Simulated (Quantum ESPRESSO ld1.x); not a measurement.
Results of a calculation; reference values are marked as such.
Species: Md. Configuration: [Rn] 5f13 7s1 7d1 (not the ground configuration). Level of theory: non-relativistic Kohn-Sham, LDA (Slater exchange, Perdew-Zunger correlation), spin-polarised, spherical densities, point nucleus; open shells are filled with parallel spins first; relativity is left out, which matters for an element this heavy (ld1.x of Quantum ESPRESSO 7.5).

Unscreened Slater integrals over Kohn-Sham orbitals (eV). They are taken over the spin-up orbitals.

integral,value
"F0(7d,7d)",2.2935
"F2(7d,7d)",1.2347
"F4(7d,7d)",0.82830
"F0(7d,7s)",2.8788
"G2(7d,7s)",0.20415
"F0(7d,5f)",3.1361
"F2(7d,5f)",0.19930
"F4(7d,5f)",0.082868
"G1(7d,5f)",0.071783
"G3(7d,5f)",0.059009
"G5(7d,5f)",0.045806
"F0(7d,6p)",3.0842
"F2(7d,6p)",0.34987
"G1(7d,6p)",0.27252
"G3(7d,6p)",0.17535
"F0(7s,7s)",5.8579
"F0(7s,5f)",7.5830
"G3(7s,5f)",0.25570
"F0(7s,6p)",7.2897
"G1(7s,6p)",0.49422
"F0(5f,5f)",24.916
"F2(5f,5f)",12.367
"F4(5f,5f)",8.0923
"F6(5f,5f)",5.9516
"F0(5f,6p)",17.027
"F2(5f,6p)",6.5610
"G2(5f,6p)",3.4709
"G4(5f,6p)",2.6519
"F0(6p,6p)",14.377
"F2(6p,6p)",7.8303

Derived for the open shells (J is the average intra-shell exchange parameter used in DFT+U). 5f: F4/F2 = 0.654, F6/F2 = 0.481, J = (286 F2 + 195 F4 + 250 F6)/6435 = 1.026 eV. 7d: Racah B = F2/49 - 5 F4/441 = 0.01581 eV, C = 35 F4/441 = 0.06574 eV, C/B = 4.16, F4/F2 = 0.671, J = (F2 + F4)/14 = 0.1474 eV.

The run behind this took 1.3 s of wall time on one thread (processor not recorded).
